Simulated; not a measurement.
Input (PBE0/def2-SVP) for linear SiCN⁻ as a restricted closed-shell singlet, with the two highest π electrons paired in one orbital of the degenerate pair. Hund's rule favours the triplet for this π² configuration; it is not computed in this run:

Input:
```yaml
crystal:
  periodic: [false, false, false]
  atoms:
    - {symbol: Si, position_ang: [-0.00000000, -0.00000000, -1.19806185]}
    - {symbol: C, position_ang: [0.00000000, 0.00000000, 0.65686514]}
    - {symbol: N, position_ang: [0.00000000, 0.00000000, 1.83309643]}
basis:
  gaussian:
    orbitals: def2-SVP
hamiltonian:
  xc: {name: PBE0}
total_charge: -1
```

Output:

```
Functional definition: PBE0
integrals: 0.01 GiB planned
454 factors; integrals over basis functions are off by at most 9.1e-4 eV
mean field: 0.10 GiB planned
mean field evaluation 1: about -10391.3427 eV, gradient 7.4e0 eV
mean field evaluation 2: about -10391.3277 eV, gradient 9.9e0 eV
mean field evaluation 4: about -10391.5664 eV, gradient 1.8e0 eV
mean field evaluation 8: about -10391.5768 eV, gradient 1.8e-2 eV
mean field evaluation 16: about -10391.5762 eV, gradient 6.8e-2 eV
mean field -10391.57678865 eV, -381.8834033191 hartree, gradient 5.8e-5 eV, S^2 0.000000; 2 other end points of the search recorded, 0 dependent functions left out
reference -10391.57680552 eV, -381.8834039391 hartree; 14, 14 occupied and 32, 32 virtual orbitals, 454 factors
Total energy: -10391.57680552 eV, -381.8834039391 hartree
```
